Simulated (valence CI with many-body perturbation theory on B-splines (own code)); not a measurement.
E1 line list for Rn73+

Calculated by configuration interaction combined with many-body perturbation theory (CI+MBPT): three valence electrons over a frozen Dirac-Fock core [Ne], a basis of 11 s, 11 p, 9 d, 7 f, 5 g, 2 h, 1 i functions for each j, with the one-electron correlation potential Σ1 (screened to all orders), the two-electron term Σ2, the three-electron term Σ3, Breit, model QED; selected single and double excitations, second order for the rest (own B-spline code, finite nucleus).

No measured spectrum was set against this ion. As an estimate, large intervals hold to a few tenths of a per cent, small ones and those within an open d or f shell to about a per cent.

Lines 201 to 250 of 258 in falling wavelength, among levels below 2498.8 eV, chosen from the strongest by gf and those to the six lowest levels. Wavelengths and rates use the calculated energies. Electric multipoles are in the length gauge, E1 and E2 with the static RPA response of the core. Weak lines are less certain than strong ones. Lines between different terms over intervals too small for the method are left out, as are lines whose strength nearly cancels. The highest levels of a list are the least certain.

Levels are named by their leading jj configuration (3d3/2^4 stands for four electrons in 3d with j = 3/2), which in mixed levels can hold well under half, so a name can repeat and another be missing. Letters in brackets count levels of one name in rising energy.

| λ vac (Å) | Upper | Lower | A (s⁻¹) | log gf | Branch % |
| --- | --- | --- | --- | --- | --- |
| 11.30 | (3s 3p3/2 3d3/2) J=1/2 [b] | (3s 3p1/2 3p3/2) J=3/2 [a] | 1.25e+10 | -3.32 | 0.1 |
| 10.77 | (3s 3p3/2 3d5/2) J=5/2 [a] | (3s 3p1/2 3p3/2) J=3/2 [b] | 8.57e+10 | -2.05 | 4.0 |
| 10.63 | (3s 3p3/2 3d5/2) J=3/2 [a] | (3s 3p1/2 3p3/2) J=3/2 [b] | 1.66e+11 | -1.95 | 8.7 |
| 10.56 | (3s 3p3/2 3d5/2) J=5/2 [a] | (3s 3p1/2 3p3/2) J=5/2 | 1.97e+11 | -1.71 | 9.1 |
| 10.48 | (3s 3p3/2 3d5/2) J=7/2 [a] | (3s 3p1/2 3p3/2) J=5/2 | 1.53e+11 | -1.70 | 13.4 |
| 10.43 | (3s 3p3/2 3d5/2) J=3/2 [a] | (3s 3p1/2 3p3/2) J=5/2 | 1.58e+09 | -3.99 | 0.1 |
| 10.40 | (3s 3p1/2 3d5/2) J=3/2 | (3s 3p1/2^2) J=1/2 | 5.51e+11 | -1.45 | 44.0 |
| 10.38 | (3s 3p3/2 3d5/2) J=1/2 | (3s 3p1/2 3p3/2) J=3/2 [b] | 1.67e+11 | -2.27 | 11.9 |
| 10.36 | (3s 3p3/2 3d5/2) J=5/2 [a] | (3s 3p1/2 3p3/2) J=3/2 [a] | 3.08e+09 | -3.53 | 0.1 |
| 10.26 | (3s 3p3/2 3d5/2) J=7/2 [b] | (3s 3p1/2 3p3/2) J=5/2 | 9.84e+10 | -1.91 | 1.0 |
| 10.25 | (3s 3p3/2 3d5/2) J=3/2 [b] | (3s 3p1/2 3p3/2) J=3/2 [b] | 1.64e+08 | -4.98 | 0.0 |
| 10.24 | (3s 3p3/2 3d5/2) J=5/2 [b] | (3s 3p1/2 3p3/2) J=3/2 [b] | 1.11e+11 | -1.98 | 1.1 |
| 10.23 | (3s 3p3/2 3d5/2) J=3/2 [a] | (3s 3p1/2 3p3/2) J=3/2 [a] | 8.22e+10 | -2.29 | 4.3 |
| 10.07 | (3s 3p3/2 3d5/2) J=3/2 [b] | (3s 3p1/2 3p3/2) J=5/2 | 8.85e+10 | -2.27 | 0.8 |
| 10.05 | (3s 3p3/2 3d5/2) J=5/2 [b] | (3s 3p1/2 3p3/2) J=5/2 | 4.38e+10 | -2.40 | 0.4 |
| 9.996 | (3s 3p3/2 3d5/2) J=1/2 | (3s 3p1/2 3p3/2) J=3/2 [a] | 6.52e+08 | -4.71 | 0.0 |
| 9.884 | (3s 3p3/2 3d5/2) J=3/2 [b] | (3s 3p1/2 3p3/2) J=3/2 [a] | 3.38e+09 | -3.70 | 0.0 |
| 9.866 | (3s 3p3/2 3d5/2) J=5/2 [b] | (3s 3p1/2 3p3/2) J=3/2 [a] | 2.94e+10 | -2.59 | 0.3 |
| 8.777 | (3p1/2 3p3/2 3d3/2) J=5/2 [a] | (3s^2 3p3/2) J=3/2 | 5.79e+08 | -4.40 | 0.0 |
| 8.579 | (3p1/2 3d3/2^2) J=5/2 | (3s 3p1/2 3p3/2) J=3/2 [b] | 4.04e+09 | -3.57 | 0.2 |
| 8.574 | (3p1/2^2 3d3/2) J=3/2 | (3s^2 3p1/2) J=1/2 | 1.34e+09 | -4.23 | 0.6 |
| 8.498 | (3p1/2 3p3/2 3d3/2) J=3/2 [b] | (3s^2 3p3/2) J=3/2 | 1.53e+08 | -5.18 | 0.0 |
| 8.489 | (3p1/2 3p3/2 3d3/2) J=5/2 [b] | (3s^2 3p3/2) J=3/2 | 2.49e+09 | -3.79 | 0.0 |
| 8.462 | (3p1/2 3p3/2 3d3/2) J=1/2 [b] | (3s^2 3p3/2) J=3/2 | 8.73e+07 | -5.73 | 0.0 |
| 8.447 | (3p1/2 3d3/2^2) J=5/2 | (3s 3p1/2 3p3/2) J=5/2 | 8.67e+08 | -4.25 | 0.0 |
| 8.330 | (3s 3d3/2^2) J=3/2 | (3s^2 3p3/2) J=3/2 | 2.66e+08 | -4.96 | 0.0 |
| 8.318 | (3p1/2 3d3/2^2) J=5/2 | (3s 3p1/2 3p3/2) J=3/2 [a] | 3.90e+08 | -4.61 | 0.0 |
| 8.272 | (3p1/2 3d3/2^2) J=3/2 | (3s 3p1/2 3p3/2) J=3/2 [b] | 1.34e+09 | -4.26 | 0.0 |
| 8.230 | (3s 3d3/2^2) J=5/2 | (3s^2 3p3/2) J=3/2 | 3.96e+09 | -3.62 | 0.0 |
| 8.149 | (3p1/2 3d3/2^2) J=3/2 | (3s 3p1/2 3p3/2) J=5/2 | 8.65e+07 | -5.46 | 0.0 |
| 8.030 | (3p1/2 3d3/2^2) J=3/2 | (3s 3p1/2 3p3/2) J=3/2 [a] | 2.49e+08 | -5.02 | 0.0 |
| 7.743 | (3p1/2 3p3/2 3d5/2) J=3/2 [a] | (3s^2 3p3/2) J=3/2 | 5.74e+07 | -5.68 | 0.0 |
| 7.643 | (3p1/2 3p3/2 3d5/2) J=5/2 [b] | (3s^2 3p3/2) J=3/2 | 2.10e+07 | -5.96 | 0.0 |
| 7.528 | (3s 3d3/2 3d5/2) J=5/2 [a] | (3s^2 3p3/2) J=3/2 | 2.08e+08 | -4.97 | 0.0 |
| 7.396 | (3s 3d3/2 3d5/2) J=5/2 [b] | (3s^2 3p3/2) J=3/2 | 5.41e+08 | -4.58 | 0.0 |
| 7.361 | (3s 3d3/2 3d5/2) J=3/2 [b] | (3s^2 3p3/2) J=3/2 | 1.11e+09 | -4.44 | 0.0 |
| 7.314 | (3s 3d3/2 3d5/2) J=1/2 | (3s^2 3p3/2) J=3/2 | 3.78e+09 | -4.22 | 0.0 |
| 7.201 | (3p1/2 3p3/2^2) J=3/2 | (3s 3p1/2^2) J=1/2 | 1.04e+09 | -4.49 | 0.0 |
| 7.120 | (3p1/2 3p3/2^2) J=1/2 | (3s 3p1/2^2) J=1/2 | 6.31e+09 | -4.02 | 0.1 |
| 7.113 | (3s 3p3/2^2) J=1/2 | (3s^2 3p1/2) J=1/2 | 1.24e+10 | -3.72 | 0.2 |
| 7.101 | (3s 3p3/2 3d3/2) J=3/2 [a] | (3s 3p1/2^2) J=1/2 | 2.43e+09 | -4.13 | 0.0 |
| 7.089 | (3s 3p3/2 3d3/2) J=1/2 [a] | (3s 3p1/2^2) J=1/2 | 6.80e+09 | -3.99 | 0.1 |
| 7.079 | (3s 3p3/2^2) J=3/2 | (3s^2 3p1/2) J=1/2 | 4.84e+09 | -3.84 | 0.0 |
| 6.924 | (3s 3p3/2 3d3/2) J=3/2 [b] | (3s 3p1/2^2) J=1/2 | 8.42e+08 | -4.62 | 0.0 |
| 6.436 | (3s 3p3/2 3d5/2) J=3/2 [a] | (3s 3p1/2^2) J=1/2 | 1.39e+09 | -4.46 | 0.1 |
| 6.341 | (3s 3p3/2 3d5/2) J=1/2 | (3s 3p1/2^2) J=1/2 | 5.34e+09 | -4.19 | 0.4 |
| 6.296 | (3s 3p3/2 3d5/2) J=3/2 [b] | (3s 3p1/2^2) J=1/2 | 2.38e+09 | -4.25 | 0.0 |
| 5.698 | (3p1/2 3p3/2 3d3/2) J=3/2 [a] | (3s^2 3p1/2) J=1/2 | 7.12e+08 | -4.86 | 0.0 |
| 5.689 | (3p1/2 3p3/2 3d3/2) J=1/2 [a] | (3s^2 3p1/2) J=1/2 | 3.77e+08 | -5.44 | 0.0 |
| 5.605 | (3p1/2 3p3/2 3d3/2) J=3/2 [b] | (3s^2 3p1/2) J=1/2 | 5.24e+08 | -5.01 | 0.0 |

How does gf follow from A for the line at 7.120 Å?

gf = 1.4992 × (2J+1)_upper × A / σ², with σ = 14044916 cm⁻¹ and 2J+1 = 2: gf = 9.59e-05.

Timing: the calculation behind this took 94 s (wall time) on one thread of Arm Neoverse V1. The host was shared with other jobs, which can slow a run.
